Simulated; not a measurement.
Reactions of CH$_{6}$BGa, SMILES `C[BH][GaH2]`.

Isolated molecules relaxed with PBE0-D4/def2-TZVP; ΔE leaves out vibrations. CCSD(T)/CBS adds triple-zeta CCSD(T) − MP2 to the extrapolated MP2 energy (def2 sets, frozen cores). This one scheme is used for every species. Elements past krypton have def2 core potentials. For Ga, In, Sn outer-core shells are correlated without core-valence functions, which leaves a few kJ/mol of doubt a bond. Scalar relativity is left out up to krypton. One conformer a species, not always the lowest. Close contacts that the SMILES don't draw, and that count in the energies: O···Ga 2.33 Å in `C[B]([GaH2])CO`.

**Question.** Order these by ΔE at CCSD(T)/CBS, lowest first. (Best estimate.)
A. `C[BH][GaH2]` + `[F][Al]([F])[SiH3]` → `[SiH3][BH][GaH2]` + `[CH3][Al]([F])[F]`
B. `C[BH][GaH2]` + `[OH][In]([SH])[SH]` → `O[BH][GaH2]` + `[CH3][In]([SH])[SH]`
C. `C[BH][GaH2]` + PH₃ → `[PH2][GaH2]` + `BC`
D. `C[BH][GaH2]` + `B/C=C/CO` → `C[B]([GaH2])CO` + `BC=C`
E. `C[BH][GaH2]` + `[CH3][Al]([NH2])[Cl]` → `C[NH][Al]([CH3])[Cl]` + `[BH2][GaH2]`
F. `C[BH][GaH2]` + `NC[SiH3]` → `CBNC[SiH3]` + `[GaH3]`
G. `C[BH][GaH2]` + `N[CH2][SnH3]` → `[GaH2][SnH3]` + `CBCN`
H. `C[BH][GaH2]` + `N[SiH](N)[SiH3]` → `CB[SiH](N)N` + `[SiH3][GaH2]`

**Answer.** F (-161.7 kJ/mol), G (-101.1 kJ/mol), B (-90.6 kJ/mol), C (-63.3 kJ/mol), D (-44.2 kJ/mol), H (-6.4 kJ/mol), A (+10.4 kJ/mol), E (+91.0 kJ/mol).

Largest T1 diagnostic: 0.015, for `[OH][In]([SH])[SH]`.

Wall times of runs on species here (4 to 15 atoms): PBE0-D4/def2-TZVP relaxation (25 runs), 2.3 s to 3 min each on 2 to 4 threads, plus one NVIDIA H100 GPU for one of the runs; PBE0-D4/def2-TZVP vibrational analysis (24 runs), 8.5 s to 9.6 min each on 2 to 4 threads, plus one NVIDIA H100 GPU for one of the runs. They ran on various AMD EPYC, Arm Neoverse and Intel Xeon processors (where recorded). Some hosts and some GPUs were shared with other jobs. The program was a development build.
